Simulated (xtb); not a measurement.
Input for xtb (butadiene in a triplet state, which is an excited state; the ground state is a singlet):
```
$ xtb mol.xyz --gfn 2 --uhf 2 --json

# file mol.xyz
10

C      1.75459894     0.26377965    -0.67660968
C      0.65006782    -0.06047826     0.17782132
C     -0.68699479     0.05653341    -0.16793300
C     -1.72770442    -0.25764166     0.66056493
H      2.19484393     1.24621075    -0.67237424
H      2.20858178    -0.47942751    -1.30949762
H      0.87209543    -0.42840088     1.17912116
H     -0.91126285     0.42192830    -1.16243482
H     -2.74878768    -0.14912379     0.34462915
H     -1.55527588    -0.62434574     1.65749488
```

Q: What is the computed total energy (GFN2-xTB in xtb 6.7.1)?

A: -11.440007 Ha

Q: Give the partial charges in atom order at the level GFN2-xTB.

A: C1 -0.11, C2 -0.03, C3 -0.02, C4 -0.10, H5 0.05, H6 0.05, H7 0.05, H8 0.03, H9 0.04, H10 0.04
